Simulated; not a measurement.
Reactions of CH$_{5}$FGeO$_{2}$, SMILES `C[O][GeH]([OH])[F]`.

Gas-phase electronic energies from the program, PBE0-D4/def2-TZVP geometries. CCSD(T)/CBS adds triple-zeta CCSD(T) − MP2 to the extrapolated MP2 energy (def2 sets, frozen cores). This one scheme is used for every species. DFT in def2-TZVPP. For Br, Ge, Li outer-core shells are correlated without core-valence functions, which leaves a few kJ/mol of doubt a bond. Scalar relativity is left out up to krypton. Each species was taken in one conformer, which may not be the lowest.

| reaction | CCSD(T)/CBS(def2) (kcal/mol) |
| --- | --- |
| `C[O][GeH]([OH])[F]` + `[SiH3]S` → `[OH][GeH]([F])[S][SiH3]` + CH₃OH | ? |
| `C[O][GeH]([OH])[F]` + `CO[SiH](F)C#N` → `[OH][GeH2][F]` + `CO[Si](F)(C#N)OC` | -16.5 |
| `C[O][GeH]([OH])[F]` + `CB(O)S` → `CCB(O)S` + `[OH][GeH]([OH])[F]` | ? |
| `C[O][GeH]([OH])[F]` + H₂O → `[OH][GeH]([OH])[F]` + CH₃OH | 0.9 |
| `C[O][GeH]([OH])[F]` + `[Li][SH]` → `C[O][GeH]([F])[SH]` + `[Li][OH]` | 4.7 |
| `C[O][GeH]([OH])[F]` + H–F → `C[O][GeH]([F])[F]` + H₂O | -6.1 |
| `C[O][GeH]([OH])[F]` + `[OH][Al]([F])[Br]` → `C[O][Al]([F])[Br]` + `[OH][GeH]([OH])[F]` | 0.8 |

(1) Fill in the missing values. (Best estimate.)

Largest T1 diagnostic: 0.013, for `[Li][OH]`.

Results:

(1) The calculation gave: `C[O][GeH]([OH])[F]` + `[SiH3]S` → `[OH][GeH]([F])[S][SiH3]` + CH₃OH: -2.7 kcal/mol; `C[O][GeH]([OH])[F]` + `CB(O)S` → `CCB(O)S` + `[OH][GeH]([OH])[F]`: -11.6 kcal/mol.

Wall times of runs on species here (2 to 14 atoms): PBE0-D4/def2-TZVPP single point (18 runs), 0.15 to 24 s each on 2 to 4 threads, plus one NVIDIA H100 GPU for one of the runs; PBE0-D4/def2-TZVP vibrational analysis (14 runs), 0.8 s to 3.4 min each on 2 to 4 threads. They ran on various AMD EPYC and Arm Neoverse processors (where recorded). Some hosts and some GPUs were shared, and the program was a development build.
